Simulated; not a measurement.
The numbers below are computed, except where a source is named.
Problem. U II, 91 electrons, occupied as [Rn] 5f4 7s1 (not the ground configuration). Level of theory: Dirac Kohn-Sham, PBE, spin-unpolarised, spherical densities, point nucleus; open shells fill j = l - 1/2 first (a radial shooting solver on a logarithmic mesh with Libxc functionals). Some entries of the table are withheld. Estimate them.

orbital  occ.  eigenvalue (eV)  <r^2> (bohr^2)  r(max) (bohr)
1s1/2       2        -115837.1       0.0002613       0.008110
2s1/2       2              (1)        0.003852        0.04851
2p1/2       2              (2)        0.002656        0.03464
2p3/2       4              (3)        0.003822        0.04357
3s1/2       2        -5461.322         0.02492         0.1369
3p1/2       2              (4)         0.02240         0.1268
3p3/2       4              (5)         0.02853         0.1446
3d3/2       4        -3670.068         0.02141         0.1112
3d5/2       6        -3491.140         0.02304         0.1159
4s1/2       2        -1392.399          0.1157         0.3049
4p1/2       2        -1233.710          0.1155         0.3009
4p3/2       4        -1003.670          0.1430         0.3354
4d3/2       4        -751.7127          0.1425         0.3232
4d5/2       6        -709.4349          0.1513         0.3331
4f5/2       6        -378.3812          0.1453         0.2835
4f7/2       8        -367.3706          0.1497         0.2878
5s1/2       2              (6)          0.4989         0.6342
5p1/2       2        -248.7443          0.5432         0.6530
5p3/2       4        -194.4961          0.6743         0.7250
5d3/2       4        -104.9745          0.8620         0.7848
5d5/2       6         -96.9757          0.9198         0.8085
6s1/2       2         -50.7458           2.482          1.360
6p1/2       2         -33.4124           3.163          1.491
6p3/2       4         -24.9669           4.180          1.692
7s1/2       1              (7)           17.02          3.436
5f5/2       4          -6.6761           3.241          1.070
5f7/2       0          -5.9337           3.598          1.094

Solution. 
(1) 2s1/2 eigenvalue (eV): -21633.61
(2) 2p1/2 eigenvalue (eV): -20854.51
(3) 2p3/2 eigenvalue (eV): -17024.60
(4) 3p1/2 eigenvalue (eV): -5108.563
(5) 3p3/2 eigenvalue (eV): -4226.062
(6) 5s1/2 eigenvalue (eV): -310.1717
(7) 7s1/2 eigenvalue (eV): -8.6706

Run time: the calculation behind this took 0.18 s on one thread (processor not recorded).
